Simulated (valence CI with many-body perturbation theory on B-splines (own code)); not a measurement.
Sg75+: calculated level list

Level of theory: valence CI with perturbative core correlation (CI+MBPT): three valence electrons over a frozen Dirac-Fock core [Ar] 3d10, a basis of 11 s, 11 p, 10 d, 8 f, 5 g, 2 h functions for each j, with the one-electron correlation potential Σ1, the two-electron term Σ2, the three-electron term Σ3, Breit, model QED; selected CI, second order for the rest, scaled by the run's own slope (own B-spline code, finite nucleus).

No measured spectrum was set against this ion. As an estimate, large intervals hold to a few tenths of a per cent, small ones and those within an open d or f shell to about a per cent.

Levels 46 to 90 of 177, with energies above the lowest level, (4s^2 4p1/2) J=1/2. "Leading %" is the weight of the configuration and term that name the level; weights of strongly mixed levels are sums over their largest components and can fall short, so below about 35 % the name and the second component can differ from the true leading terms, or belong to a minority configuration. In the jj column 3d3/2^4 stands for four electrons in 3d with j = 3/2. Lifetimes count E1, E2, E3, M1 and M2 decay at the calculated energies, and are blank where another channel may lead or the interval is too uncertain; long ones can be off by a factor of two.

| No. | Configuration | Term | J | E (× 10³ cm⁻¹) | Leading % | Second component | g | Lifetime | Leading jj |
| --- | --- | --- | --- | --- | --- | --- | --- | --- | --- |
| 46 | 4s4p4d | ⁴F° | 9/2 | 15815 | 100 |  | 1.321 | 420 ps | 4s 4p3/2 4d5/2 (100 %) |
| 47 | 4s4p4d | ²D° | 5/2 | 15964 | 45 | 40 % 4s4p4d ⁴P° | 1.350 | 227 fs | 4s 4p3/2 4d5/2 (99 %) |
| 48 | 4s4p4d | ²F° | 7/2 | 16029 | 51 | 37 % 4s4p4d ⁴D° | 1.247 | 284 fs | 4s 4p3/2 4d5/2 (98 %) |
| 49 | 4s4p4d | ²D° | 3/2 | 16050 | 45 | 36 % 4s4p4d ²P° | 1.125 | 262 fs | 4s 4p3/2 4d5/2 (98 %) |
| 50 | 4s4p4d | ²F° | 7/2 | 16134 | 64 | 27 % 4s4p4d ⁴D° | 1.218 | 56.4 fs | 4s 4p3/2 4d5/2 (100 %) |
| 51 | 4s4p4d | ²P° | 1/2 | 16195 | 83 | 9 % 4s4p4d ⁴D° | 0.742 | 372 fs | 4s 4p3/2 4d5/2 (98 %) |
| 52 | 4s4p4d | ²P° | 3/2 | 16246 | 72 | 10 % 4s4p4d ⁴P° | 1.304 | 54.0 fs | 4s 4p3/2 4d5/2 (99 %) |
| 53 | 4s4p4d | ²D° | 5/2 | 16287 | 61 | 23 % 4s4p4d ²F° | 1.113 | 53.1 fs | 4s 4p3/2 4d5/2 (98 %) |
| 54 | 4p²4d | ²F | 5/2 | 16412 | 48 | 40 % 4p²4d ⁴F | 0.951 | 99.8 fs | 4p1/2 4p3/2 4d3/2 (97 %) |
| 55 | 4p²4d | ⁴F | 3/2 | 16444 | 42 | 25 % 4p²4d ⁴D | 0.893 | 72.6 fs | 4p1/2 4p3/2 4d3/2 (99 %) |
| 56 | 4p²4d | ⁴D | 1/2 | 16449 | 80 | 16 % 4p²4d ²P | 0.170 | 71.7 fs | 4p1/2 4p3/2 4d3/2 (100 %) |
| 57 | 4p²4d | ²G | 7/2 | 16503 | 56 | 25 % 4p²4d ²F | 1.008 | 74.2 fs | 4p1/2 4p3/2 4d3/2 (98 %) |
| 58 | 4p²4d | ²D | 3/2 | 16674 | 41 | 27 % 4p²4d ²P | 1.154 | 30.4 fs | 4p1/2 4p3/2 4d3/2 (96 %) |
| 59 | 4p²4d | ²D | 5/2 | 16686 | 37 | 17 % 4p²4d ²F | 1.134 | 32.5 fs | 4p1/2 4p3/2 4d3/2 (95 %) |
| 60 | 4p²4d | ²P | 1/2 | 16697 | 38 | 34 % 4p²4d ⁴P | 1.687 | 34.8 fs | 4p1/2 4p3/2 4d3/2 (95 %) |
| 61 | 4s4d² | ⁴F | 3/2 | 17168 | 72 | 22 % 4s4d² ²D | 0.525 | 27.7 fs | 4s 4d3/2^2 (96 %) |
| 62 | 4s4d² | ⁴F | 5/2 | 17260 | 38 | 26 % 4s4d² ²D | 1.046 | 24.2 fs | 4s 4d3/2^2 (93 %) |
| 63 | 4s4d² | ⁴P | 1/2 | 17350 | 49 | 34 % 4s4d² ²S | 2.119 | 25.5 fs | 4s 4d3/2^2 (94 %) |
| 64 | 4p²4d | ⁴D | 7/2 | 17498 | 49 | 34 % 4p²4d ⁴F | 1.302 | 77.5 fs | 4p1/2 4p3/2 4d5/2 (99 %) |
| 65 | 4p²4d | ²G | 9/2 | 17539 | 63 | 32 % 4p²4d ⁴F | 1.171 | 121 fs | 4p1/2 4p3/2 4d5/2 (94 %) |
| 66 | 4p²4d | ²P | 3/2 | 17585 | 50 | 22 % 4p²4d ⁴P | 1.322 | 80.6 fs | 4p1/2 4p3/2 4d5/2 (98 %) |
| 67 | 4p²4d | ²D | 5/2 | 17602 | 39 | 27 % 4p²4d ²F | 1.100 | 84.6 fs | 4p1/2 4p3/2 4d5/2 (96 %) |
| 68 | 4p²4d | ⁴P | 5/2 | 17719 | 44 | 27 % 4p²4d ²D | 1.287 | 70.1 fs | 4p1/2 4p3/2 4d5/2 (97 %) |
| 69 | 4p²4d | ²F | 7/2 | 17725 | 64 | 18 % 4p²4d ⁴F | 1.130 | 91.0 fs | 4p1/2 4p3/2 4d5/2 (93 %) |
| 70 | 4p²4d | ²D | 3/2 | 17776 | 59 | 18 % 4p²4d ²P | 0.928 | 78.1 fs | 4p1/2 4p3/2 4d5/2 (96 %) |
| 71 | 4p²4d | ²P | 1/2 | 17778 | 52 | 38 % 4p²4d ²S | 1.215 | 98.4 fs | 4p1/2 4p3/2 4d5/2 (95 %) |
| 72 | 4s4d² | ⁴F | 7/2 | 18144 | 43 | 15 % 4s4p4f ⁴F | 1.133 | 92.8 fs | 4s 4d3/2 4d5/2 (56 %) |
| 73 | 4s4d² | ⁴F | 5/2 | 18172 | 32 | 20 % 4s4p4f ⁴F | 1.108 | 86.2 fs | 4s 4d3/2 4d5/2 (60 %) |
| 74 | 4s4d² | ²G | 9/2 | 18188 | 35 | 25 % 4s4p4f ⁴G | 1.145 | 85.9 fs | 4s 4p3/2 4f5/2 (50 %) |
| 75 | 4s4d² | ⁴P | 3/2 | 18229 | 54 | 13 % 4s4p4f ⁴D | 1.283 | 72.0 fs | 4s 4d3/2 4d5/2 (72 %) |
| 76 | 4s4d² | ²G | 7/2 | 18282 | 34 | 20 % 4s4d² ²F | 1.005 | 50.0 fs | 4s 4d3/2 4d5/2 (70 %) |
| 77 | 4s4p4f | ⁴D | 3/2 | 18283 | 41 | 32 % 4s4d² ⁴P | 1.187 | 120 fs | 4s 4p3/2 4f5/2 (64 %) |
| 78 | 4s4p4f | ⁴F | 5/2 | 18292 | 26 | 21 % 4s4d² ⁴P | 1.153 | 95.1 fs | 4s 4p3/2 4f5/2 (55 %) |
| 79 | 4s4p4f | ⁴D | 1/2 | 18299 | 100 |  | -0.005 | 733 fs | 4s 4p3/2 4f5/2 (100 %) |
| 80 | 4s4p4f | ⁴F | 7/2 | 18303 | 27 | 24 % 4s4d² ⁴F | 1.118 | 96.2 fs | 4s 4p3/2 4f5/2 (59 %) |
| 81 | 4s4d² | ²F | 5/2 | 18345 | 48 | 14 % 4s4d² ⁴P | 1.029 | 47.2 fs | 4s 4d3/2 4d5/2 (75 %) |
| 82 | 4s4d² | ²P | 3/2 | 18393 | 38 | 22 % 4s4d² ²D | 1.070 | 49.8 fs | 4s 4d3/2 4d5/2 (77 %) |
| 83 | 4s4d² | ²G | 9/2 | 18422 | 32 | 26 % 4s4p4f ⁴G | 1.187 | 87.3 fs | 4s 4d3/2 4d5/2 (43 %) |
| 84 | 4s4d² | ²P | 1/2 | 18435 | 64 | 29 % 4s4d² ⁴P | 1.270 | 41.0 fs | 4s 4d3/2 4d5/2 (94 %) |
| 85 | 4s4p4f | ²F | 5/2 | 18474 | 52 | 16 % 4s4p4f ⁴D | 0.936 | 52.8 fs | 4s 4p3/2 4f5/2 (78 %) |
| 86 | 4s4p4f | ²D | 3/2 | 18531 | 64 | 18 % 4s4p4f ⁴F | 0.770 | 49.6 fs | 4s 4p3/2 4f5/2 (90 %) |
| 87 | 4p4d² | ⁴G° | 5/2 | 18558 | 50 | 37 % 4p4d² ²F° | 0.748 | 177 fs | 4p1/2 4d3/2^2 (99 %) |
| 88 | 4s4p4f | ⁴G | 11/2 | 18563 | 100 |  | 1.261 | 1.44 ps | 4s 4p3/2 4f7/2 (100 %) |
| 89 | 4s4p4f | ²G | 7/2 | 18566 | 31 | 29 % 4s4p4f ²F | 1.030 | 78.1 fs | 4s 4p3/2 4f5/2 (48 %) |
| 90 | 4s4p4f | ²G | 9/2 | 18614 | 43 | 43 % 4s4p4f ⁴F | 1.215 | 532 fs | 4s 4p3/2 4f7/2 (79 %) |

Where two levels of one J and parity lie close, their mixing, g and order are uncertain.

The run behind this took 2.1 min of wall time on one thread of Intel Xeon Platinum 8259CL (Skylake/Cascade Lake). The host was shared with other jobs.
